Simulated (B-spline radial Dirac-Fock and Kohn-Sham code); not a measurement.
**Scattering functions of Ag⁺**

System: the Ag⁺ ion, 1s2 2s2 2p6 3s2 3p6 3d10 4s2 4p6 4d10.

Model: relativistic Hartree-Fock (Dirac-Fock) wave functions, averaged over the configuration. Program: an atomic code on a B-spline grid. f₀ is the Fourier transform of the spherical electron density, S the Waller-Hartree incoherent function, and s = sin θ/λ.

```csv
s (Å⁻¹),f₀,S,tabulated f₀
0,46.000,0.000,45.992
0.06,45.112,1.001,45.078
0.08,44.454,1.699,44.402
0.1,43.647,2.507,43.575
0.12,42.715,3.381,42.624
0.14,41.684,4.282,41.576
0.17,40.008,5.619,39.882
0.21,37.648,7.298,37.522
0.26,34.704,9.203,34.612
0.32,31.422,11.291,31.394
0.39,28.128,13.589,28.151
0.47,25.109,16.093,25.142
0.58,22.046,19.228,22.068
0.7,19.655,22.097,19.678
0.86,17.207,25.049,17.202
1.05,14.673,27.689,14.616
1.28,11.892,30.242,11.851
1.56,9.181,32.783,9.207
1.91,7.023,35.285,7.044
2.33,5.692,37.527,5.633
2.84,4.801,39.495,4.707
3.47,3.903,41.205,3.880
4.23,2.935,42.575,3.009
```

Tabulated f₀: the analytical fit of Waasmaier and Kirfel, Acta Cryst. A51, 416 (1995). These are calculations too.

f₀ starts at the number of electrons, 46, and has fallen to half at s ≈ 0.55 Å⁻¹. The sum of ⟨r²⟩ over the electrons is 34.39 bohr².
